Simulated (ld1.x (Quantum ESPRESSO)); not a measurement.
## Scattering properties, ultrasoft potential for Ba

barium (Ba), ultrasoft, made with ld1.x (Quantum ESPRESSO) 7.5 (LDA (PZ), fully relativistic). Core [Kr] 4d10, reference 5s2 5p6 5d0 6s2 6p0. Waves: 5s (bound): rcut 2.30, rcutus 2.90 bohr; 6s (bound): rcut 2.30, rcutus 2.90 bohr; 5p (bound): rcut 2.95, rcutus 3.80 bohr; 6p (bound, empty): rcut 2.95, rcutus 3.80 bohr; 5d (bound, empty): rcut 3.10, rcutus 4.20 bohr; 5d channel at 0.55 Ry: rcut 3.10, rcutus 4.20 bohr; 4f channel at 0.25 Ry: rcut 3.80, rcutus 4.85 bohr. Local part: all-electron potential smoothed inside 3.55 bohr (lloc = -2). Core correction: none. Augmentation charge: PSQ, radius 2.55 bohr.

Open shells are filled in proportion to 2j + 1 (rel_dist='average').

The phase is arctan(r·u′/u) with u = r·R(r), unwrapped; energies in Ry, scanned from -4 to 5 Ry. A pole is an energy at which the radial function vanishes at the test radius. The pseudo phase is shifted by a multiple of π to meet the all-electron one at the reference energy, and phase errors are pseudo minus all-electron; the curves can meet again beyond the range given. Levels narrower than the energy grid can be missing from the lists of poles. n/a: not evaluated, since a narrow level or a reset projector energy made the automatic matching unsafe.

Question: For each channel, where are the poles, and over which energies does the pseudopotential scatter like the atom?

Answer:

| channel | radius (bohr) | reference energy (Ry) | poles, all-electron | poles, pseudo | unbroken range about the reference energy with phases within 0.05 rad | phase error 1 Ry above the reference energy (rad) |
| --- | --- | --- | --- | --- | --- | --- |
| s | 5.24 | -0.25 | 0.10, 2.22 | 0.10, 2.21 | below 3.3 | +0.000 |
| p1/2 | 5.24 | -0.10 | 0.49, 2.72 | 0.49, 2.66 | below 1.3 | -0.003 |
| p3/2 | 5.24 | -0.09 | 0.56, 2.84 | 0.56, 2.73 | n/a | n/a |
| d3/2 | 5.24 | -0.16 | -0.06, 1.41, 3.87 | -0.06, 1.40, 3.79 | below 2.2 | -0.001 |
| d5/2 | 5.24 | -0.15 | -0.04, 1.43, 3.90 | -0.04, 1.42, 3.81 | below 2.2 | -0.001 |
| f5/2 | 5.24 | 0.25 | 0.13, 1.11, 2.90 | 0.39, 2.97 | 0.2 to 0.3 | -1.827 |
| f7/2 | 5.24 | 0.25 | 0.14, 1.12, 2.91 | 0.35, 2.97 | 0.2 to 0.3 | -1.961 |

Phases in the p1/2 channel:

```csv
E (Ry),all-electron,pseudo
-4.00,1.472,1.472
-3.76,1.469,1.469
-3.52,1.465,1.465
-3.28,1.461,1.461
-3.04,1.456,1.456
-2.80,1.451,1.451
-2.56,1.445,1.445
-2.32,1.438,1.438
-2.08,1.429,1.429
-1.84,1.417,1.417
-1.60,1.399,1.399
-1.36,1.396,1.396
-1.12,1.369,1.369
-0.88,1.332,1.332
-0.64,1.270,1.270
-0.40,1.127,1.127
-0.16,0.485,0.485
0.08,-1.154,-1.154
0.32,-1.482,-1.482
0.56,-1.599,-1.600
0.80,-1.683,-1.686
1.04,-1.792,-1.798
1.28,-2.059,-2.095
1.52,-3.537,-3.702
1.76,-4.393,-4.424
2.00,-4.562,-4.576
2.24,-4.635,-4.644
2.48,-4.679,-4.687
2.72,-4.712,-4.720
2.96,-4.741,-4.750
3.20,-4.772,-4.783
3.44,-4.810,-4.826
3.68,-4.870,-4.900
3.92,-5.004,-5.091
4.16,-5.657,-6.303
4.40,-7.367,-7.490
4.64,-7.649,-7.677
4.88,-7.735,-7.747
```

The run behind this needed 2 s of wall time on one thread (processor not recorded).
